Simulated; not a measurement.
The gradient vanishes at this geometry of BiH3 (point group D3h).

```xyz
4

Bi     0.0000     0.0000     0.0000
H      1.6870     0.0000     0.0000
H     -0.8435     1.4610     0.0000
H     -0.8435    -1.4610     0.0000
```
Charge 0, spin multiplicity 1.

**Question.** Minimum or saddle, according to Hartree-Fock/def2-TZVP with def2 ECPs, restricted?

**Answer.** First-order saddle, 1552i cm⁻¹. Vibrational wavenumbers (cm⁻¹): 1552i, 673, 673, 2175, 2218, 2218. The lowest imaginary mode moves mainly H2, H3, H4. Stepping along it and relaxing lowers the energy by 2.68 eV: the bonds are kept, in a shape that is pyramidal, angles summing to 277° (that point against this one: Bi–H 1.77 against 1.69 Å; sorted bond angles differing by up to 28°), and the point group is then C3v (minimum). Spin–orbit coupling is left out, which matters for heavy atoms.
